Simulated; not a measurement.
Species: Po52+. Configuration: [Ar] 3d10 4s2 4p2. Method: scalar-relativistic Kohn-Sham, exchange-only LDA, spin-polarised, spherical densities, point nucleus; open shells are filled with parallel spins first (spin-orbit coupling, left out, can overturn this in heavy ions); computed with a radial shooting solver on a logarithmic mesh with Libxc functionals.

Normalised radial functions P(r) = r R(r), r in bohr:

| r | 3d down | 4s up |
|---|---|---|
| 0.002218 | 0.0006 | 0.4265 |
| 0.002481 | 0.0008 | 0.4530 |
| 0.002797 | 0.0011 | 0.4812 |
| 0.003154 | 0.0015 | 0.5087 |
| 0.003556 | 0.0020 | 0.5346 |
| 0.004009 | 0.0028 | 0.5581 |
| 0.004521 | 0.0039 | 0.5781 |
| 0.005097 | 0.0053 | 0.5931 |
| 0.005747 | 0.0073 | 0.6018 |
| 0.006428 | 0.0099 | 0.6025 |
| 0.007247 | 0.0135 | 0.5936 |
| 0.008171 | 0.0185 | 0.5725 |
| 0.009213 | 0.0252 | 0.5371 |
| 0.01039 | 0.0344 | 0.4853 |
| 0.01171 | 0.0467 | 0.4152 |
| 0.01321 | 0.0631 | 0.3253 |
| 0.01489 | 0.0850 | 0.2148 |
| 0.01665 | 0.1118 | 0.0937 |
| 0.01878 | 0.1492 | -0.0536 |
| 0.02117 | 0.1978 | -0.2150 |
| 0.02387 | 0.2603 | -0.3841 |
| 0.02691 | 0.3398 | -0.5515 |
| 0.03035 | 0.4396 | -0.7048 |
| 0.03421 | 0.5628 | -0.8290 |
| 0.03858 | 0.7122 | -0.9071 |
| 0.04315 | 0.8769 | -0.9228 |
| 0.04865 | 1.0806 | -0.8634 |
| 0.05485 | 1.3102 | -0.7144 |
| 0.06185 | 1.5602 | -0.4732 |
| 0.06973 | 1.8207 | -0.1493 |
| 0.07862 | 2.0777 | 0.2323 |
| 0.08864 | 2.3124 | 0.6302 |
| 0.09995 | 2.5033 | 0.9882 |
| 0.1118 | 2.6219 | 1.2295 |
| 0.126 | 2.6660 | 1.3296 |
| 0.1421 | 2.6105 | 1.2198 |
| 0.1602 | 2.4513 | 0.8830 |
| 0.1807 | 2.1967 | 0.3441 |
| 0.2037 | 1.8685 | -0.3262 |
| 0.2297 | 1.4992 | -1.0205 |
| 0.259 | 1.1264 | -1.6151 |
| 0.2896 | 0.8072 | -1.9839 |
| 0.3266 | 0.5216 | -2.1191 |
| 0.3682 | 0.3072 | -1.9856 |
| 0.4151 | 0.1629 | -1.6480 |
| 0.4681 | 0.0768 | -1.2117 |
| 0.5278 | 0.0317 | -0.7854 |
| 0.595 | 0.0112 | -0.4449 |
| 0.6709 | 0.0034 | -0.2176 |
| 0.7504 | 0.0009 | -0.0966 |
| 0.8461 | 0.0002 | -0.0341 |
| 0.954 | 0.0000 | -0.0099 |
| 1.076 | 0.0000 | -0.0023 |

3d down: eigenvalue -5405.4 eV, 0 radial nodes, <r> = 0.151 bohr, 90 % of the charge inside 0.232 bohr. 4s up: eigenvalue -3303.1 eV, 3 radial nodes at r = 0.0180, 0.0732, 0.192 bohr, <r> = 0.329 bohr, 90 % of the charge inside 0.465 bohr.

Run time: the calculation behind this took 0.2 s on one thread (processor not recorded).
